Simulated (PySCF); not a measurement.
**Highest orbital energy against ionisation energy along group 16**

Calculated with PySCF 2.14, no spin-orbit coupling. Each cell gives −ε(HOMO) / ΔSCF in eV; NIST values include spin-orbit coupling, (s) semi-empirical, (t) theoretical.

```
                                   species              UHF              LDA              PBE             PBE0           r2SCAN  NIST (lowest levels)
     O(2+) (aug-cc-pVQZ, non-relativistic)  55.792 / 54.609  44.988 / 55.418  45.061 / 55.266  47.896 / 55.301  46.126 / 55.598            54.936 (s)
 S(2+) (aug-cc-pV(Q+d)Z, non-relativistic)  34.729 / 34.160  28.871 / 34.885  28.959 / 34.838  30.585 / 34.879  29.492 / 35.031      34.86 ± 0.04 (s)
Se(2+) (aug-cc-pVQZ-PP with ECP10MDF, ECP)  31.448 / 30.996  26.229 / 31.642  26.204 / 31.466  27.704 / 31.553  26.765 / 31.780        31.697 ± 0.019
Te(2+) (aug-cc-pVQZ-PP with ECP28MDF, ECP)  27.352 / 26.971  23.062 / 27.710  22.979 / 27.490  24.265 / 27.560  23.430 / 27.704          27.84 ± 0.04
Po(2+) (aug-cc-pVQZ-PP with ECP60MDF, ECP)  25.957 / 25.603  21.940 / 26.360  21.820 / 26.116  23.045 / 26.182  22.233 / 26.272        27.3 ± 0.7 (s)
```

How far is −ε(HOMO) from ΔSCF on average for each method, and why?

UHF 0.59 eV; LDA -6.18 eV; PBE -6.03 eV; PBE0 -4.40 eV; r2SCAN -5.67 eV. Hartree-Fock orbital energies lack relaxation and so exceed the ΔSCF value; semilocal functionals have convex E(N) from self-interaction, so their HOMO lies far too high; exact exchange moves hybrids part of the way back.
